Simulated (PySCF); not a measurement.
Job file and geometry (Å, from GFN2-xTB) of an NMR shielding run on SMILES C=C[SiH2]CN([SiH3])C1=CC1, C$_{6}$H$_{13}$NSi$_{2}$, PySCF, GIAO PBE0/pcSseg-1 NMR shielding, non-relativistic, gas phase; density fitting, a coarse starting grid and PySCF grid level 2 are the driver's defaults:

```
$ OMP_NUM_THREADS=1 python probes_run.py task.json out

{"job": {"kind": "nmr", "xc": "PBE0", "basis": "pcSseg-1"}, "charge": 0, "multiplicity": 1}
C      4.168005    -0.451271    -0.326088
C      3.032967     0.065052    -0.770702
Si     1.318775    -0.640746    -0.445762
C      0.316961     0.686967     0.506552
N     -1.083331     0.323299     0.659971
Si    -1.660005    -0.476333     2.086216
C     -1.834988     0.482144    -0.444154
C     -1.997497     0.869404    -1.680479
C     -3.210722     0.304095    -0.986941
H      5.131296    -0.013170    -0.540522
H      4.184016    -1.344973     0.275941
H      3.088789     0.963375    -1.375768
H      1.398588    -1.855313     0.374463
H      0.646011    -0.927917    -1.716215
H      0.364674     1.646530    -0.018184
H      0.735620     0.842945     1.502643
H     -1.188862     0.331172     3.215582
H     -1.100409    -1.830671     2.193833
H     -3.111010    -0.502926     1.970556
H     -1.634160     1.275837    -2.589265
H     -3.566309    -0.693930    -1.234748
H     -4.008819     0.965816    -0.657778
```

Question: Write the output of this run.

Answer: 
```
coarse grid: 18888 points
cycle   1  E = -869.3222632346  dE =  1.106e+00  |g| = 4.561e-01  |ddm| = 4.268e+00
cycle   2  E = -869.3105867600  dE =  1.168e-02  |g| = 5.071e-01  |ddm| = 9.796e-01
cycle   3  E = -869.3754601673  dE = -6.487e-02  |g| = 1.044e-01  |ddm| = 5.916e-01
cycle   4  E = -869.3775749767  dE = -2.115e-03  |g| = 5.057e-02  |ddm| = 1.418e-01
cycle   5  E = -869.3781776043  dE = -6.026e-04  |g| = 6.388e-03  |ddm| = 4.652e-02
cycle   6  E = -869.3781837635  dE = -6.159e-06  |g| = 3.687e-03  |ddm| = 8.773e-03
cycle   7  E = -869.3781868162  dE = -3.053e-06  |g| = 5.451e-04  |ddm| = 2.881e-03
final grid: 171928 points
cycle   8  E = -869.4296185805  dE = -3.751e-05  |g| = 7.531e-03  |ddm| = 4.290e-02
cycle   9  E = -869.4296145080  dE =  4.073e-06  |g| = 8.605e-03  |ddm| = 1.623e-02
cycle  10  E = -869.4296331748  dE = -1.867e-05  |g| = 1.282e-03  |ddm| = 8.634e-03
cycle  11  E = -869.4296335258  dE = -3.510e-07  |g| = 3.786e-04  |ddm| = 1.399e-03
cycle  12  E = -869.4296335581  dE = -3.231e-08  |g| = 8.684e-05  |ddm| = 4.522e-04
cycle  13  E = -869.4296335596  dE = -1.502e-09  |g| = 3.536e-05  |ddm| = 1.011e-04
cycle  14  E = -869.4296335599  dE = -2.838e-10  |g| = 7.464e-06  |ddm| = 3.236e-05
converged SCF energy = -869.4296335599

GIAO shielding tensors (ppm)
atom      isotropic    diamagn.    paramagn.     s11        s22        s33       span
  0 C       42.543     251.392    -208.849    -84.353     49.762    162.220    246.574
  1 C       46.958     263.531    -216.573    -73.294     36.239    177.929    251.223
  2 Si     406.994     883.717    -476.722    369.272    409.495    442.216     72.944
  3 C      148.493     253.486    -104.993    121.362    132.098    192.017     70.656
  4 N      206.741     330.268    -123.527    148.513    226.650    245.061     96.548
  5 Si     396.838     881.594    -484.756    351.039    374.515    464.960    113.920
  6 C       54.730     247.360    -192.630    -78.971    107.072    136.090    215.061
  7 C      115.896     256.708    -140.812     15.309    154.772    177.607    162.298
  8 C      172.790     256.428     -83.638    141.179    148.630    228.559     87.380
  9 H       25.270      26.763      -1.493     21.858     24.658     29.293      7.435
 10 H       25.406      31.027      -5.621     21.484     24.777     29.958      8.474
 11 H       25.340      31.942      -6.603     22.651     24.682     28.686      6.035
 12 H       27.382      32.798      -5.416     23.659     27.052     31.435      7.775
 13 H       26.939      32.057      -5.117     22.477     27.817     30.524      8.047
 14 H       28.448      34.024      -5.576     23.867     27.918     33.558      9.691
 15 H       28.698      33.967      -5.269     23.760     28.890     33.444      9.684
 16 H       26.971      30.230      -3.259     23.573     25.215     32.126      8.554
 17 H       26.726      30.617      -3.891     22.763     25.365     32.050      9.286
 18 H       26.709      29.964      -3.255     22.611     26.233     31.284      8.673
 19 H       26.505      33.435      -6.929     22.963     24.814     31.739      8.777
 20 H       30.193      31.720      -1.527     24.889     27.393     38.298     13.409
 21 H       30.193      30.640      -0.447     24.920     26.779     38.881     13.961
```

Question: Turn these shieldings into chemical shifts. Chemical shifts δ = σref − σ; TMS for 13C (σ = 186.93 ppm) and 29Si (σ = 349.16 ppm) and 1H (σ = 31.72 ppm); NH3 for 15N (σ = 267.73 ppm), all at this level.

Answer: Averaging equivalent atoms: C 0: 144.4; C 1: 140.0; C 6: 132.2; C 7: 71.0; C 3: 38.4; C 8: 14.1; Si 5: -47.7; Si 2: -57.8; N 4: 61.0; H 9: 6.45; H 11: 6.38; H 10: 6.31; H 19: 5.21; H 16/17/18: 4.91; H 12/13: 4.56; H 14/15: 3.14; H 20/21: 1.52 ppm. Experimental scales use liquid or dissolved standards, which lie at an offset from isolated NH3 (liquid NH3: subtract about 20 ppm).

Size and cost of the density-fitted run: 232 basis functions, 75 s wall time on 1 thread of an Intel Xeon Platinum 8259CL, shared host; peak memory 1.1 GiB.
